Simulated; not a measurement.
Consider the alkene loss: `C[O][In]([OH])[O]C(C)C` → `C[O][In]([OH])[OH]` + `C=CC`.

Gas-phase electronic energies from the program, PBE0-D4/def2-TZVP geometries. CCSD(T)/CBS adds triple-zeta CCSD(T) − MP2 to the extrapolated MP2 energy (def2 sets, frozen cores). DFT in def2-TZVPP. B3LYP here is the variant with VWN-RPA as its local correlation; programs differ in this. def2 core potentials past Kr. For In outer-core shells are correlated without core-valence functions, which leaves a few kJ/mol of doubt a bond. Each species was taken in one conformer, which may not be the lowest.

CCSD(T)/CBS gives +73.0 kJ/mol.

Problem. Another level gave +73.4 kJ/mol. Which?
A. PBE0-D4/def2-TZVPP
B. CCSD(T)/def2-TZVPP
C. B2PLYP/def2-TZVPP
D. B3LYP-D4/def2-TZVPP

Solution. B. CCSD(T)/def2-TZVPP 73.4, PBE0-D4 83.7, B3LYP-D4 66.0, B2PLYP 57.8 kJ/mol.

Largest T1 diagnostic among the species: 0.017.

The D4 term adds +21.8 kJ/mol with B3LYP and +12.3 kJ/mol with PBE0; it sums over pairs of atoms, weighted by their polarisabilities, and B3LYP, whose exchange is more repulsive, gets the larger term. In def2-TZVPP, CCSD(T) changes the Hartree–Fock value by +34.2 kJ/mol (the triples alone add +3.7 kJ/mol) and MP2 changes it by +38.6 kJ/mol.

CCSD(T)/CBS has its own doubt, a few kJ/mol and more with outer-core shells, so smaller differences from it don't rank the levels.

Wall times of runs on species here (9 to 19 atoms): PBE0-D4/def2-TZVPP single point (3 runs), 1.2 to 23 s each on 2 to 4 threads, plus one NVIDIA H100 GPU for one of the runs; PBE0-D4/def2-TZVP vibrational analysis, 38 s on 2 threads. The processor was AMD EPYC 7R13 (where recorded). Some hosts and some GPUs were shared, so the times are rough. The program was a development build.
